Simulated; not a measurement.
Input (CCSD(T)/def2-SVP):

Input:
```yaml
crystal:
  periodic: [false, false, false]
  atoms:
    - {symbol: Ti, position_ang: [-0.14204594, -0.27513612, -0.22781313]}
    - {symbol: O, position_ang: [1.25804129, 0.57469520, -0.58656583]}
    - {symbol: O, position_ang: [-0.86741496, 0.18192914, 1.21305193]}
basis:
  gaussian:
    orbitals: def2-SVP
total_charge: -1
magnetization: {spin_polarized: true, initial_magnetization: 1}
correlation: {method: ccsd_t, electrons: outside_noble_gas}
```

Output:

```
Functional definition: HF
integrals: 0.05 GiB planned
606 factors; integrals over basis functions are off by at most 8.1e-4 eV
mean field: 0.19 GiB planned
mean field evaluation 1: about -27144.3922 eV, gradient 4.1e1 eV
mean field evaluation 2: about -27144.5079 eV, gradient 4.1e1 eV
mean field evaluation 4: about -27153.6759 eV, gradient 8.9e0 eV
mean field evaluation 8: about -27154.1221 eV, gradient 6.3e-1 eV
mean field evaluation 16: about -27154.1561 eV, gradient 2.8e-6 eV
mean field evaluation 32: about -27152.2676 eV, gradient 4.7e0 eV
mean field evaluation 64: about -27154.1491 eV, gradient 2.3e-1 eV
mean field evaluation 96: about -27151.7825 eV, gradient 5.6e-2 eV
mean field evaluation 128: about -27153.3915 eV, gradient 4.8e-1 eV
mean field evaluation 160: about -27154.1399 eV, gradient 1.4e0 eV
mean field evaluation 192: about -27152.7106 eV, gradient 1.3e1 eV
mean field evaluation 224: about -27152.6443 eV, gradient 4.5e0 eV
mean field evaluation 256: about -27153.5204 eV, gradient 9.6e-1 eV
mean field evaluation 288: about -27147.4855 eV, gradient 2.0e1 eV
mean field evaluation 320: about -27153.3326 eV, gradient 5.0e-1 eV
mean field evaluation 352: about -27151.7826 eV, gradient 2.4e-3 eV
mean field evaluation 384: about -27153.7225 eV, gradient 2.7e-1 eV
mean field evaluation 416: about -27153.7608 eV, gradient 3.4e-1 eV
mean field evaluation 448: about -27152.7189 eV, gradient 1.0e-1 eV
mean field evaluation 480: about -27152.3462 eV, gradient 9.4e-4 eV
mean field evaluation 512: about -27153.2583 eV, gradient 2.2e0 eV
mean field evaluation 544: about -27153.0914 eV, gradient 2.7e-1 eV
mean field evaluation 576: about -27151.1638 eV, gradient 1.5e-2 eV
mean field evaluation 608: about -27151.8488 eV, gradient 7.6e-2 eV
mean field evaluation 640: about -27152.4596 eV, gradient 4.7e-3 eV
mean field evaluation 672: about -27150.7775 eV, gradient 1.8e-3 eV
mean field evaluation 704: about -27151.0030 eV, gradient 5.1e-1 eV
mean field evaluation 736: about -27151.8866 eV, gradient 1.6e-1 eV
mean field evaluation 768: about -27151.1200 eV, gradient 6.9e-4 eV
mean field evaluation 800: about -27151.1653 eV, gradient 2.8e0 eV
mean field evaluation 832: about -27151.8053 eV, gradient 2.6e-1 eV
mean field evaluation 864: about -27150.5007 eV, gradient 1.8e0 eV
mean field evaluation 896: about -27147.1735 eV, gradient 2.5e1 eV
mean field evaluation 928: about -27153.3673 eV, gradient 2.7e-3 eV
mean field evaluation 960: about -27148.8118 eV, gradient 5.4e0 eV
mean field evaluation 992: about -27153.3556 eV, gradient 5.6e-2 eV
mean field evaluation 1024: about -27149.5147 eV, gradient 8.1e0 eV
mean field evaluation 1056: about -27152.9078 eV, gradient 1.7e-1 eV
mean field evaluation 1088: about -27153.1000 eV, gradient 1.7e-2 eV
mean field evaluation 1120: about -27148.7365 eV, gradient 2.4e1 eV
mean field evaluation 1152: about -27153.3558 eV, gradient 1.8e-6 eV
mean field evaluation 1184: about -27151.7826 eV, gradient 2.9e-6 eV
mean field evaluation 1216: about -27153.1580 eV, gradient 7.6e-1 eV
mean field evaluation 1248: about -27151.5770 eV, gradient 7.7e-1 eV
mean field -27154.15610339 eV, -997.8968310516 hartree, gradient 8.7e-6 eV, S^2 0.775677; 34 other end points of the search recorded, 0 dependent functions left out
determinant -27154.15610339 eV, -997.8968310516 hartree, with singles and doubles -27168.14740396 eV, -998.4110018639 hartree
determinant -27153.36732661 eV, -997.8678440394 hartree, with singles and doubles -27165.64731122 eV, -998.3191251503 hartree
determinant -27153.35576298 eV, -997.8674190841 hartree, with singles and doubles -27165.60537052 eV, -998.3175838578 hartree
determinant -27153.19543740 eV, -997.8615272276 hartree, with singles and doubles -27166.49202658 eV, -998.3501678672 hartree
determinant -27153.10003370 eV, -997.8580212061 hartree, with singles and doubles -27165.73023416 eV, -998.3221725121 hartree
determinant -27153.06490574 eV, -997.8567302776 hartree, with singles and doubles -27166.33849998 eV, -998.3445258687 hartree
determinant -27152.90850326 eV, -997.8509825922 hartree, with singles and doubles -27165.73391443 eV, -998.3223077594 hartree
determinant -27152.85046999 eV, -997.8488499092 hartree, with singles and doubles -27165.29578128 eV, -998.3062066632 hartree
determinant -27152.72037204 eV, -997.8440688976 hartree, with singles and doubles -27165.01746502 eV, -998.2959787291 hartree
determinant -27152.64641334 eV, -997.8413509655 hartree, with singles and doubles -27165.21218257 eV, -998.3031344675 hartree
determinant -27152.45961215 eV, -997.8344861484 hartree, with singles and doubles -27165.92040861 eV, -998.3291612942 hartree
determinant -27152.34616447 eV, -997.8303170229 hartree, with singles and doubles -27164.54874403 eV, -998.2787535507 hartree
determinant -27152.19115363 eV, -997.8246204796 hartree, with singles and doubles -27165.84007274 eV, -998.3262090054 hartree
determinant -27151.89344438 eV, -997.8136798666 hartree, with singles and doubles -27164.81400233 eV, -998.2885016132 hartree
determinant -27151.84921212 eV, -997.8120543610 hartree, with singles and doubles -27164.24048477 eV, -998.2674252318 hartree
determinant -27151.80746296 eV, -997.8105201077 hartree, with singles and doubles -27164.92120211 eV, -998.2924411327 hartree
determinant -27151.78402720 eV, -997.8096588594 hartree, with singles and doubles -27164.22169926 eV, -998.2667348772 hartree
determinant -27151.78260517 eV, -997.8096066008 hartree, with singles and doubles -27163.90411593 eV, -998.2550639048 hartree
determinant -27151.63426455 eV, -997.8041551834 hartree, with singles and doubles -27163.91248986 eV, -998.2553716412 hartree
determinant -27151.16386729 eV, -997.7868684032 hartree, with singles and doubles -27163.20632229 eV, -998.2294204617 hartree
determinant -27151.12003134 eV, -997.7852574614 hartree, with singles and doubles -27164.19626743 eV, -998.2658002747 hartree
determinant -27151.03467434 eV, -997.7821206497 hartree, with singles and doubles -27163.97857524 eV, -998.2578002340 hartree
determinant -27150.77748483 eV, -997.7726691094 hartree, with singles and doubles -27163.80302855 eV, -998.2513490124 hartree
determinant -27150.76854121 eV, -997.7723404375 hartree, with singles and doubles -27163.42653461 eV, -998.2375131151 hartree
11 core orbitals not correlated
reference -27154.15610339 eV, -997.8968310516 hartree; 9, 8 occupied and 39, 40 virtual orbitals, 606 factors
second order -15.11285130 eV of doubles, -0.00000000 eV of singles
coupled cluster: 0.19 GiB planned
cycle   1  -14.00884881 eV  change   -1.8e-2 eV  update   6.4e-3
cycle   2  -13.99276409 eV  change    1.6e-2 eV  update   5.2e-3
cycle   3  -13.99868041 eV  change   -5.9e-3 eV  update   3.7e-3
cycle   4  -14.00230367 eV  change   -3.6e-3 eV  update   1.7e-3
cycle   5  -14.00395159 eV  change   -1.6e-3 eV  update   8.4e-4
cycle   6  -14.00290321 eV  change    1.0e-3 eV  update   4.3e-4
cycle   7  -14.00327059 eV  change   -3.7e-4 eV  update   3.3e-4
cycle   8  -14.00333223 eV  change   -6.2e-5 eV  update   1.3e-4
cycle   9  -14.00323496 eV  change    9.7e-5 eV  update   6.8e-5
cycle  10  -14.00317335 eV  change    6.2e-5 eV  update   3.7e-5
cycle  11  -14.00322296 eV  change   -5.0e-5 eV  update   2.3e-5
cycle  12  -14.00320864 eV  change    1.4e-5 eV  update   1.5e-5
perturbative correction -1.16297304 eV, -0.0427384708 hartree
Total energy: -27169.32228507 eV, -998.4541779483 hartree
```

The spin state was set by rule; other spins were not relaxed.
